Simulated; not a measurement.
Stepwise reaction of `[SiH3]C[SiH2]Cl` with water, as a gas-phase model of exchange steps in deposition or etching. ΔE in kJ/mol.

Program: an electronic-structure code. Geometries: PBE0-D4/def2-TZVP. ΔE: electronic, gas phase. CCSD(T)/CBS is the MP2 limit (def2-TZVPP, def2-QZVPP) plus CCSD(T) − MP2 in def2-TZVPP, frozen cores. This one scheme is used for every species. DFT in def2-TZVPP. B3LYP here is the variant with VWN-RPA as its local correlation; programs differ in this. Each species was taken in one conformer, which may not be the lowest.

```csv
step,reaction,PBE-D4,B3LYP-D4,ωB97M-V,CCSD(T)/CBS
1,`[SiH3]C[SiH2]Cl` + H₂O → `O[SiH2]C[SiH2]Cl` + H₂,-66.2,-73.1,-73.7,-70.6
2,`O[SiH2]C[SiH2]Cl` + H₂O → `O[SiH](O)C[SiH2]Cl` + H₂,-103.0,-109.5,-109.9,-105.3
3,`O[SiH](O)C[SiH2]Cl` + H₂O → `O[SiH](O)C[SiH](O)Cl` + H₂,-99.5,-104.0,-105.1,-100.1
```

(1) By hand: ΔE of the 3 steps together at CCSD(T)/CBS.

## Answers

(1) (-70.6) + (-105.3) + (-100.1) = -276.0 kJ/mol, or -92.0 kJ/mol a step.

In ΔE step 2 is the lowest and step 1 the highest. All are downhill at CCSD(T)/CBS. PBE-D4 differs from CCSD(T)/CBS by 0.6 to 4.4 kJ/mol a step. Only this route is followed, and other bonds may react first. Isolated molecules leave out the surface, adducts and barriers. Largest T1 diagnostic: 0.011.

Wall-clock times of runs on species here (2 to 14 atoms): B97M-V/def2-TZVPP single point (3 runs), 0.15 to 14 s each on 2 to 4 threads; PBE0-D4/def2-TZVP relaxation (6 runs), 0.15 to 84 s each on 2 to 4 threads, plus one NVIDIA H100 GPU for 2 of the runs. They ran on AMD EPYC 7R13 or Arm Neoverse V2 (where recorded). Some hosts and some GPUs were shared, so the times are rough. The program was a development build.
